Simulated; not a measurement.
Values are calculated unless marked as measured or tabulated.
Problem. Cf IX, 90 electrons, occupied as [Rn] 5f4. Level of theory: scalar-relativistic Kohn-Sham, SCAN, spin-polarised, spherical densities, finite nucleus; open shells are filled with parallel spins first (spin-orbit coupling, left out, can overturn this in heavy ions); meta-GGA in the generalised Kohn-Sham scheme; Fermi nuclear charge, rms radius 5.84 fm (estimated from 0.836 A^(1/3) + 0.57 fm) (a radial shooting solver on a logarithmic mesh with Libxc functionals). Some entries of the table are withheld. Estimate them.

orbital,occ.,eigenvalue (hartree),<r> (bohr)
1s down,1,-4989.031,0.01240
1s up,1,-4989.031,0.01240
2s up,1,-961.6022,0.05197
2s down,1,-961.6001,0.05197
2p up,3,-780.8297,0.04935
2p down,3,-780.8278,0.04935
3s up,1,-252.0000,0.1342
3s down,1,-251.9768,0.1342
3p up,3,-202.3850,0.1400
3p down,3,-202.3581,0.1400
3d up,5,-163.2946,0.1279
3d down,5,-163.2703,0.1279
4s up,1,-70.47261,0.2887
4s down,1,-70.45361,0.2887
4p up,3,-54.25010,0.3135
4p down,3,-54.23269,0.3135
4d up,5,-39.29498,0.3244
4d down,5,-39.27322,0.3243
4f up,7,-24.04628,0.3154
4f down,7,-24.01213,0.3152
5s up,1,-19.82986,0.5878
5s down,1,-19.74509,0.5873
5p up,3,-14.63974,0.6606
5p down,3,-14.53778,0.6605
5d up,5,-9.48606,0.7541
5d down,5,-9.36859,0.7551
6s up,1,-6.28430,1.202
6s down,1,-6.24250,1.209
6p up,3,-4.80833,(1)
6p down,3,-4.75851,(2)
5f up,4,-4.62810,0.9594

Solution. 
(1) 6p up <r> (bohr): 1.398
(2) 6p down <r> (bohr): 1.404

The calculation behind this needed 0.58 s (wall time) on one thread (processor not recorded).
